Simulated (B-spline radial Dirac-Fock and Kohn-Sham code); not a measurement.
Auger decay of the 3d5/2 hole in Cf²⁺

System: californium as Cf²⁺, [Rn] 5f10, inside a Watson sphere of charge -2 and radius 2 Å (a model of the Madelung potential; inside it an electron's potential energy is raised by 14.4 eV).

These are calculated numbers from a radial B-spline solver; the model is independent-particle radiative and Coulomb Auger rates from relativistic LDA hole-state orbitals, with Dirac-Fock energies. Kinetic energies are configuration averages from the vacuum level; the two-hole energies are estimated from single-hole states.

```tsv
transition	kinetic energy (eV)	width (meV)	share (%)
M5-N1N5	1449.9	127	3.1
M5-N2N5	1639.1	128	3.1
M5-N1N7	1861.1	74.9	1.8
M5-N3N5	1977.9	180	4.3
M5-N4N5	2274.5	262	6.3
M5-N5N5	2335.5	286	6.9
M5-N4N7	2687.2	162	3.9
M5-N5N6	2731.8	253	6.1
M5-N5N7	2750.4	411	9.9
M5-N6N7	3143.8	736	17.7
M5-N5O4	3145.8	52.7	1.3
M5-N5O5	3159.2	96.4	2.3
M5-N7N7	3160.9	501	12.0
M5-N7O5	3572.8	64.1	1.5
M5-N7O6	3701.6	52.6	1.3
M5-N7O7	3703.6	64.6	1.6
```

The listed channels hold 83 % of the non-radiative rate. Summed by principal shells, of 4.17 eV in all: MNN 79.7 %, MNO 18.5 %, MOO 1.1 %, MNP 0.7 %.
